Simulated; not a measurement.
Input (B3LYP-D3(BJ)/def2-TZVP):

Input:
```yaml
crystal:
  periodic: [false, false, false]
  atoms:
    - {symbol: Bi, position_ang: [0.04087810, -0.05151361, 1.20240952]}
    - {symbol: I, position_ang: [1.02560449, 1.72402700, -0.58360030]}
    - {symbol: I, position_ang: [-1.11398985, -1.70315706, -0.60000972]}
basis:
  gaussian:
    orbitals: def2-TZVP
hamiltonian:
  xc: b3lyp
  dispersion: d3bj
total_charge: 1
relax: {f_tol: 0.002, max_steps: 150}
```

Output:

```
Functional definition: B3LYP
integrals: 0.08 GiB planned
1227 factors; their error is unknown
mean field: 0.72 GiB planned
mean field evaluation 1: about -22041.0538 eV, gradient 3.1e1 eV
mean field evaluation 2: about -22025.0736 eV, gradient 7.7e1 eV
mean field evaluation 4: about -22044.1234 eV, gradient 4.7e0 eV
mean field evaluation 8: about -22044.6806 eV, gradient 8.3e-1 eV
mean field evaluation 16: about -22044.6810 eV, gradient 3.2e-5 eV
mean field -22044.68097740 eV, -810.1270834980 hartree, gradient 3.2e-5 eV, S^2 0.000000; 0 other end points of the search recorded, 0 dependent functions left out
the calculation of the forces begins
reference -22044.68119342 eV, -810.1270914366 hartree; 36, 36 occupied and 114, 114 virtual orbitals, 1227 factors
relax step   1: F+E_penalty+E_count = -22044.98323209 eV  Δ(F+E_penalty+E_count) = +0.000e0 eV  max|allowed force component| = 2.984e-1 eV/Å  Δτ_max = 0.0000 Å  (32 SCF iters, accepted)
these checks for a lower state are left out or cut short: starts, cluster_reference, orbital_swaps, neighbouring_geometries, increment
integrals: 0.08 GiB planned
1227 factors; their error is unknown
mean field: 0.71 GiB planned
mean field -22044.71094953 eV, -810.1281849533 hartree, gradient 1.6e-5 eV, S^2 0.000000; 0 other end points of the search recorded, 0 dependent functions left out
the calculation of the forces begins
reference -22044.71116798 eV, -810.1281929813 hartree; 36, 36 occupied and 114, 114 virtual orbitals, 1227 factors
relax step   2: F+E_penalty+E_count = -22044.99378971 eV  Δ(F+E_penalty+E_count) = -1.056e-2 eV  max|allowed force component| = 2.872e-1 eV/Å  Δτ_max = 0.1948 Å  (41 SCF iters, accepted)
these checks for a lower state are left out or cut short: starts, cluster_reference, orbital_swaps, neighbouring_geometries, increment
integrals: 0.08 GiB planned
1227 factors; their error is unknown
mean field: 0.72 GiB planned
mean field evaluation 32: about -22044.7143 eV, gradient 3.2e-3 eV
mean field -22044.71433148 eV, -810.1283092379 hartree, gradient 1.6e-5 eV, S^2 0.000000; 0 other end points of the search recorded, 0 dependent functions left out
the calculation of the forces begins
reference -22044.71454835 eV, -810.1283172075 hartree; 36, 36 occupied and 114, 114 virtual orbitals, 1227 factors
relax step   3: F+E_penalty+E_count = -22045.00985408 eV  Δ(F+E_penalty+E_count) = -1.606e-2 eV  max|allowed force component| = 9.941e-2 eV/Å  Δτ_max = 0.1263 Å  (34 SCF iters, accepted)
these checks for a lower state are left out or cut short: starts, cluster_reference, orbital_swaps, neighbouring_geometries, increment
integrals: 0.08 GiB planned
1227 factors; their error is unknown
mean field: 0.72 GiB planned
mean field -22044.72305025 eV, -810.1286296467 hartree, gradient 6.3e-6 eV, S^2 0.000000; 0 other end points of the search recorded, 0 dependent functions left out
the calculation of the forces begins
reference -22044.72326767 eV, -810.1286376369 hartree; 36, 36 occupied and 114, 114 virtual orbitals, 1227 factors
relax step   4: F+E_penalty+E_count = -22045.01400393 eV  Δ(F+E_penalty+E_count) = -4.150e-3 eV  max|allowed force component| = 2.145e-2 eV/Å  Δτ_max = 0.0463 Å  (37 SCF iters, accepted)
these checks for a lower state are left out or cut short: starts, cluster_reference, orbital_swaps, neighbouring_geometries, increment
integrals: 0.08 GiB planned
1227 factors; their error is unknown
mean field: 0.72 GiB planned
mean field -22044.72270425 eV, -810.1286169313 hartree, gradient 1.5e-5 eV, S^2 0.000000; 0 other end points of the search recorded, 0 dependent functions left out
the calculation of the forces begins
reference -22044.72292161 eV, -810.1286249193 hartree; 36, 36 occupied and 114, 114 virtual orbitals, 1227 factors
relax step   5: F+E_penalty+E_count = -22045.01406774 eV  Δ(F+E_penalty+E_count) = -6.381e-5 eV  max|allowed force component| = 1.631e-3 eV/Å  Δτ_max = 0.0039 Å  (38 SCF iters, accepted)
integrals: 0.08 GiB planned
1227 factors; their error is unknown
mean field: 0.72 GiB planned
mean field evaluation 64: about -22044.2178 eV, gradient 2.4e-1 eV
mean field -22044.72270425 eV, -810.1286169313 hartree, gradient 1.5e-5 eV, S^2 0.000000; 1 other end points of the search recorded, 0 dependent functions left out
the calculation of the forces begins
reference -22044.72292161 eV, -810.1286249193 hartree; 36, 36 occupied and 114, 114 virtual orbitals, 1227 factors
Total energy: -22045.01428511 eV, -810.1393323303 hartree
Atom 0 at     0.037968    -0.049262     1.139834 Å, force    -0.000080     0.000053    -0.001631 eV/Å
Atom 1 at     1.083386     1.813118    -0.551832 Å, force    -0.000647    -0.001125     0.000809 eV/Å
Atom 2 at    -1.168861    -1.794500    -0.569202 Å, force     0.000726     0.001073     0.000822 eV/Å
Dipole moment:     0.021164    -0.015359     0.445898 e Å
```
